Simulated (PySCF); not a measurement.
Energy landscape of H₂B (cation, charge +1), singlet: map of symmetric stretch and bend. Scanned: B-H bond length and H-B-H angle.

Level of theory: PySCF with restricted MP2 (frozen core)/3-21G.

Energy in kJ/mol above the lowest grid point; x is the B-H bond length (Å), y the H-B-H angle (°).

```
|-.    .:-=+|
|-.    .:-=+|
|-.   ..:-=+|
|-:   .::-+*|
|=:...::-=+*|
|+-::::--+*#|
|*+----==*#%|
|#*====++*#%|
|@%**+**#%@@|
|@@%###%%@@@|
|@@@@%@@@@@@|
|@@@@@@@@@@@|
```
Scale: ten equal steps from 0.0 (start of ' ') to 405.2 (end of '@'), in the order ' .:-=+*#%@'; x runs from 0.990 to 1.58, y from 70.0 (bottom) to 180 (top).

Values above 405 kJ/mol are shown as the top step.

Task: Where are the minima of this surface on the grid?

Result: Points that lie below all their neighbours on the grid: x = 1.16, y = 180 on the edge of the grid (0.0 kJ/mol).
